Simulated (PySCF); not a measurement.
A geometry optimisation on `[NH3]->[Ag]1(<-[NH3])[S]C=C[S]1` (Ag(edt)(NH3)2) [radical].

Computed with PBE0-D3(BJ)/def2-SVP geometry optimisation, gas phase, def2 core potentials past Kr (PySCF 2.14.0). Start geometry: GFN2-xTB. A driver script takes a list of jobs; this job's settings line and coordinates (Å) are shown.

Input:
```
{"job": {"xc": "PBE0", "basis": "def2-SVP", "d3": "d3bj", "grid": 1, "maxiter": 40, "kind": "geom"}, "charge": 0, "multiplicity": 2}
Ag    -0.404780    -0.324780     0.000010
S      1.060220     0.750210     1.831260
C      1.976740     1.736870     0.804780
C      1.904470     1.898070    -0.552040
S      0.889900     1.148660    -1.681620
H      2.722750     2.321760     1.329580
H      2.590830     2.606820    -0.999690
N     -2.801870     0.346640    -0.125220
H     -2.812230     1.161080    -0.730270
H     -3.155880     0.635830     0.779580
H     -3.450080    -0.329030    -0.511120
N      0.260920    -2.734820    -0.040410
H      1.114040    -2.765590     0.508340
H      0.490190    -3.049630    -0.976410
H     -0.385230    -3.402070     0.363220
```

Task: Give the output.

Result: 
```
step   0  E = -1133.03290382  max force = 0.025063
step   1  E = -1133.03551414  max force = 0.005961
step   2  E = -1133.03614985  max force = 0.002003
step   3  E = -1133.03620082  max force = 0.001178
step   4  E = -1133.03627022  max force = 0.001212
step   5  E = -1133.03628974  max force = 0.002053
step   6  E = -1133.03633516  max force = 0.001842
step   7  E = -1133.03639043  max force = 0.001582
step   8  E = -1133.03644017  max force = 0.000744
step   9  E = -1133.03646428  max force = 0.000905
step  10  E = -1133.03647887  max force = 0.001049
step  11  E = -1133.03649605  max force = 0.000753
step  12  E = -1133.03651002  max force = 0.000435
optimisation converged
```

Energies in Eh; «max force» is the largest Cartesian gradient component in Eh/bohr.

Task: Give the first gradient maximum in eV/Å.

Result: With 1 Eh/bohr = 51.422 eV/Å, 1.289 eV/Å.

Task: How much energy does the optimisation release, in kcal/mol?

Result: E(step 0) − E(last step) = 0.003606 Eh, which is 2.3 kcal/mol.

In short: final energy -1133.03651 Eh after 12 steps; dipole 6.71 D.

Task: Estimate the wall time. Hardware: one thread, Arm Neoverse V1, shared host.

Result: About 7.1 min.
Labels such as C1 count atoms from 1, the log's own numbers from 0.

Neither the SCF state along the optimisation nor the shape of the open-shell metal species was proved the lowest: other solutions of the same spin, or a structure of lower symmetry, can lie below.
